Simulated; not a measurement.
Consider the ligand exchange at the Si–N bond: `C[Si](C)(C)NN` + `[Li][OH]` → `[Li][O][Si](C)(C)C` + `NN`.

Calculated with an electronic-structure code (gas phase, PBE0-D4/def2-TZVP geometries, no zero-point term in ΔE). CBS: MP2 limit from def2 TZ/QZ plus the TZ coupled-cluster correction, frozen cores. This one scheme is used for every species. DFT in def2-TZVPP. HSE06 is defined as in plane-wave codes. For Li outer-core shells are correlated without core-valence functions, which leaves a few kJ/mol of doubt a bond. One conformer a species, not always the lowest.

**Question.** Is it downhill or uphill in electronic energy at CCSD(T)/CBS, and by how much? (Estimate.)

**Answer.** The program gave: Downhill: ΔE = -0.91 eV.

**Question.** What do these levels give: BHLYP-D4, HSE06, CAM-B3LYP, RPA@PBE/def2-TZVPP, CCSD(T)/def2-TZVPP, SCS-MP2/def2-QZVPP? (Estimate.)

**Answer.** Computed: BHLYP-D4 -0.92, HSE06 -0.88, CAM-B3LYP -0.91, RPA@PBE/def2-TZVPP -0.97, CCSD(T)/def2-TZVPP -0.95, SCS-MP2/def2-QZVPP -0.93 eV.

Largest T1 diagnostic among the species: 0.013.

The D4 term adds +0.06 eV with B3LYP and +0.03 eV with PBE0; it sums over pairs of atoms, weighted by their polarisabilities, and B3LYP, whose exchange is more repulsive, gets the larger term. From PBE to PBE0 (25 % exact exchange), in def2-TZVPP and without D4, ΔE moves by −0.05 eV.

B3LYP here is the variant with VWN-RPA as its local correlation; programs differ in this.

Wall-clock times of runs on species here (3 to 18 atoms): PBE0-D4/def2-TZVPP single point (4 runs), 0.51 to 8.1 s each on 2 to 8 threads, plus one NVIDIA H100 GPU for one of the runs; CCSD(T)/def2-QZVPP single point (2 runs), 3.2 s to 3.7 min each on 2 threads. They ran on AMD EPYC 7R13 or Arm Neoverse V2 (where recorded). Some hosts and some GPUs were shared, so the times are rough. The program was a development build.
